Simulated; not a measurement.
Rg, 111 electrons, occupied as [Rn] 5f14 6d10 7s1 (a chosen configuration; the ground configuration is not known).

All-electron calculation, scalar-relativistic Kohn-Sham, exchange-only B88, spin-polarised, spherical densities, finite nucleus; open shells are filled with parallel spins first (spin-orbit coupling, left out, can overturn this in heavy ions); Fermi nuclear charge, rms radius 6.05 fm (estimated from 0.836 A^(1/3) + 0.57 fm). Program: a radial shooting solver on a logarithmic mesh with Libxc functionals.

Energy parts (Ry):
total: -91553.1327
kinetic: 120216.3227
electron-nucleus: -243174.6395
Hartree: 32737.6373
exchange: -1332.4533

Orbitals (lengths in bohr, moments of r in powers of bohr; r(90%) holds 90 % of the orbital's charge):
orbital  occ.  eigenvalue (Ry)   <1/r>  r(90%)      <r^2>       <r>
1s up       1        -13780.44   182.7  0.0190  0.0001453  0.009982
1s down     1        -13780.44   182.7  0.0190  0.0001453  0.009982
2s up       1        -2792.155   43.15  0.0663   0.002114   0.04190
2s down     1        -2792.155   43.15  0.0663   0.002114   0.04190
2p up       3        -2111.935   30.99  0.0692   0.002181   0.04205
2p down     3        -2111.934   30.99  0.0692   0.002181   0.04205
3s up       1        -745.8210   15.41   0.161    0.01374    0.1093
3s down     1        -745.8206   15.41   0.161    0.01374    0.1093
3p up       3        -564.1004   12.12   0.178    0.01639    0.1187
3p down     3        -564.0999   12.12   0.178    0.01639    0.1187
3d up       5        -451.4786   10.92   0.169    0.01399    0.1095
3d down     5        -451.4783   10.92   0.169    0.01399    0.1095
4s up       1        -211.3053   6.740   0.333    0.06144    0.2332
4s down     1        -211.3047   6.740   0.333    0.06144    0.2332
4p up       3        -152.4868   5.502   0.376    0.07745    0.2612
4p down     3        -152.4860   5.502   0.376    0.07745    0.2612
4d up       5        -109.6303   4.924   0.397    0.08356    0.2698
4d down     5        -109.6295   4.924   0.397    0.08356    0.2698
4f up       7        -69.52843   4.566   0.390    0.07577    0.2564
4f down     7        -69.52769   4.566   0.390    0.07577    0.2564
5s up       1        -53.78538   3.188   0.648     0.2379    0.4613
5s down     1        -53.78462   3.188   0.648     0.2379    0.4613
5p up       3        -34.27198   2.613   0.754     0.3188    0.5331
5p down     3        -34.27094   2.613   0.754     0.3188    0.5331
5d up       5        -18.75619   2.228   0.868     0.4113    0.6027
5d down     5        -18.75455   2.228   0.868     0.4113    0.6027
5f up       7         -4.55744   1.779    1.10     0.6217    0.7302
5f down     7         -4.55548   1.779    1.10     0.6214    0.7301
6s up       1         -9.17613   1.436    1.34      1.007    0.9508
6s down     1         -9.17458   1.436    1.34      1.007    0.9507
6p up       3         -4.05253   1.096    1.72      1.615     1.200
6p down     3         -4.04713   1.097    1.71      1.608     1.197
6d up       5         -0.41297  0.6953    2.94      4.249     1.887
6d down     5         -0.38023  0.7035    2.90      4.158     1.866
7s up       1         -0.57698  0.4886    3.86      7.723     2.601
7s down     0         -0.52169  0.4888    3.89      7.818     2.611

The highest occupied level is 6d down at -5.173 eV. The configuration is held as typed, so some empty levels lie below it. The density falls to 0.001 e/bohr^3 at r = 4.40 bohr. Spin moment in Bohr magnetons: 1.

Run time: the calculation behind this took 0.35 s of wall time on one thread (processor not recorded).
